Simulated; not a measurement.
Born–Oppenheimer molecular dynamics of BBrH₄O (7 atoms, charge 0, multiplicity 1). It starts at the highest image of a converged band. Of that band: The profile has 2 maxima (images 2, 5) with wells between them (image 3): this band takes more than one step, which may be the mechanism or a detour left from its start path. A vibrational analysis at the climbing image gives one clearly imaginary mode, 907i cm⁻¹: a first-order saddle point.

Level of theory: RKS PBE0/def2-SVP.

```
ensemble                      : NVE (velocity Verlet)
time step                     : 0.5 fs
steps asked                   : 200
starting velocities drawn for : 300 K
seed                          : 10263
```

Frames 2.5 fs apart, positions in Å, forces in eV/Å.

Velocities at 55 fs (Å/ps):

```
B 2.34 -8.55 -4.64
H 15.28 -40.79 9.56
O -0.73 4.14 1.99
H -29.01 -7.51 16.58
H -7.85 17.42 -18.04
Br -0.02 0.94 0.09
H 9.71 -17.93 2.82
```

```xyz
7
Properties=species:S:1:pos:R:3:forces:R:3 time_fs=55 energy_less_start_eV=-0.106 T=466
B -0.005 -0.431 -0.102 1.07 0.77 2.81
H 0.245 -0.428 1.170 -1.19 0.32 -1.19
O 1.212 -0.460 -0.673 -0.41 -1.32 -0.95
H 1.115 -0.996 -1.475 0.46 0.71 -0.60
H -1.076 -0.294 -0.647 0.05 -0.47 -0.14
Br -0.099 3.078 1.618 0.05 -0.21 -0.14
H 0.226 1.792 1.066 -0.04 0.20 0.22
7
Properties=species:S:1:pos:R:3:forces:R:3 time_fs=57.5 energy_less_start_eV=0.032 T=253
B 0.002 -0.451 -0.105 -0.21 0.88 2.72
H 0.246 -0.519 1.158 -1.27 0.40 -0.99
O 1.210 -0.452 -0.670 0.04 -1.29 -1.20
H 1.059 -0.995 -1.456 0.68 0.64 -0.91
H -1.087 -0.266 -0.691 0.74 -0.61 0.31
Br -0.099 3.080 1.618 0.21 -0.81 -0.38
H 0.247 1.762 1.083 -0.20 0.80 0.45
7
Properties=species:S:1:pos:R:3:forces:R:3 time_fs=60 energy_less_start_eV=-0.119 T=484
B 0.009 -0.465 -0.095 -0.83 0.73 0.98
H 0.173 -0.587 1.092 -0.83 0.34 0.50
O 1.208 -0.449 -0.672 0.29 -1.38 -1.41
H 1.043 -0.954 -1.488 0.71 0.88 -0.51
H -1.057 -0.274 -0.719 0.64 -0.56 0.38
Br -0.099 3.082 1.618 0.11 -0.42 -0.19
H 0.258 1.774 1.124 -0.09 0.42 0.25
7
Properties=species:S:1:pos:R:3:forces:R:3 time_fs=62.5 energy_less_start_eV=-0.276 T=728
B 0.012 -0.475 -0.078 -0.31 0.40 -0.92
H 0.052 -0.636 1.056 -0.24 0.17 1.85
O 1.207 -0.451 -0.678 0.31 -1.18 -0.85
H 1.068 -0.862 -1.551 0.46 0.90 -0.09
H -0.993 -0.314 -0.726 -0.24 -0.30 -0.04
Br -0.099 3.083 1.617 -0.20 0.67 0.20
H 0.264 1.806 1.180 0.22 -0.66 -0.15
7
Properties=species:S:1:pos:R:3:forces:R:3 time_fs=65 energy_less_start_eV=-0.431 T=967
B 0.013 -0.483 -0.066 0.34 -0.22 -0.21
H -0.084 -0.672 1.115 0.33 0.36 0.31
O 1.206 -0.458 -0.688 0.26 -0.75 0.10
H 1.120 -0.717 -1.620 0.07 0.66 0.23
H -0.943 -0.372 -0.736 -1.02 -0.05 -0.48
Br -0.099 3.085 1.617 -0.26 0.84 0.23
H 0.282 1.805 1.228 0.28 -0.84 -0.18
7
Properties=species:S:1:pos:R:3:forces:R:3 time_fs=67.5 energy_less_start_eV=-0.400 T=920
B 0.015 -0.493 -0.055 -0.37 -0.59 -0.08
H -0.200 -0.686 1.194 0.94 0.51 -1.27
O 1.207 -0.467 -0.698 0.18 -0.28 0.47
H 1.176 -0.533 -1.672 -0.27 0.30 0.86
H -0.947 -0.433 -0.770 -0.50 0.07 -0.02
Br -0.099 3.087 1.617 0.07 -0.25 -0.10
H 0.314 1.759 1.267 -0.06 0.24 0.14
7
Properties=species:S:1:pos:R:3:forces:R:3 time_fs=70 energy_less_start_eV=-0.281 T=737
B 0.016 -0.505 -0.045 -1.11 -0.59 -1.19
H -0.261 -0.673 1.204 1.21 0.37 -1.36
O 1.209 -0.477 -0.705 0.01 0.26 0.80
H 1.217 -0.332 -1.676 -0.48 -0.22 1.08
H -0.980 -0.491 -0.804 0.35 0.19 0.63
Br -0.099 3.090 1.617 0.29 -0.92 -0.24
H 0.344 1.726 1.314 -0.28 0.91 0.28
7
Properties=species:S:1:pos:R:3:forces:R:3 time_fs=72.5 energy_less_start_eV=-0.304 T=771
B 0.010 -0.521 -0.042 -0.79 -0.34 -2.66
H -0.252 -0.638 1.139 0.98 0.03 0.02
O 1.211 -0.487 -0.710 -0.23 0.57 1.48
H 1.230 -0.143 -1.619 -0.49 -0.54 0.47
H -0.996 -0.537 -0.804 0.52 0.30 0.66
Br -0.099 3.091 1.617 0.17 -0.51 -0.13
H 0.358 1.742 1.376 -0.15 0.50 0.16
7
Properties=species:S:1:pos:R:3:forces:R:3 time_fs=75 energy_less_start_eV=-0.270 T=719
B 0.001 -0.538 -0.053 0.30 -0.09 -3.28
H -0.186 -0.601 1.079 0.51 -0.26 1.74
O 1.211 -0.494 -0.709 -0.39 0.75 1.47
H 1.215 0.014 -1.532 -0.31 -0.68 -0.01
H -0.984 -0.565 -0.767 -0.13 0.31 0.06
Br -0.098 3.092 1.617 -0.22 0.61 0.04
H 0.365 1.783 1.447 0.24 -0.63 -0.02
7
Properties=species:S:1:pos:R:3:forces:R:3 time_fs=77.5 energy_less_start_eV=-0.276 T=727
B -0.007 -0.556 -0.081 1.11 -0.04 -0.49
H -0.088 -0.579 1.105 0.25 -0.35 0.58
O 1.211 -0.499 -0.703 -0.37 1.07 0.67
H 1.182 0.130 -1.445 -0.01 -0.90 -0.16
H -0.982 -0.576 -0.728 -0.99 0.25 -0.62
Br -0.098 3.094 1.617 -0.30 0.79 0.02
H 0.385 1.791 1.518 0.31 -0.83 0.00
7
Properties=species:S:1:pos:R:3:forces:R:3 time_fs=80 energy_less_start_eV=-0.197 T=605
B -0.009 -0.575 -0.112 0.64 -0.04 2.01
H 0.024 -0.578 1.165 -0.26 -0.43 -1.15
O 1.209 -0.499 -0.694 -0.20 1.03 0.07
H 1.148 0.194 -1.369 0.26 -0.70 -0.59
H -1.031 -0.571 -0.720 -0.46 0.20 -0.35
Br -0.098 3.096 1.616 0.13 -0.32 -0.05
H 0.421 1.757 1.589 -0.12 0.26 0.06
7
Properties=species:S:1:pos:R:3:forces:R:3 time_fs=82.5 energy_less_start_eV=-0.035 T=356
B -0.009 -0.593 -0.132 -0.54 0.02 2.46
H 0.119 -0.602 1.164 -0.78 -0.52 -1.38
O 1.206 -0.496 -0.685 0.12 0.86 -0.39
H 1.129 0.217 -1.328 0.40 -0.40 -0.97
H -1.105 -0.554 -0.731 0.80 0.10 0.27
Br -0.098 3.098 1.616 0.41 -1.00 -0.01
H 0.450 1.736 1.663 -0.41 0.94 0.01
```

Of the whole run (100 fs, mean temperature of the second half 720 K): The conserved energy stayed within 0.27 meV per atom of its start (net change 0.019 meV per atom), so the integration is sound. The kinetic energy rose, since the run started high on the potential surface and went downhill. It ends in pieces (BH3O + BrH), so much of that is their flight and rotation, not heat. A run of 0.1 ps of so small a system gives no equilibrium averages. The orbitals stay closed-shell, which can raise the energy where a bond breaks towards radicals; this wasn't checked here.

The run took 4.9 min on 1 thread of Intel(R) Xeon(R) 6975P-C (Granite Rapids), with other jobs on the host, peak memory 0.19 GiB.
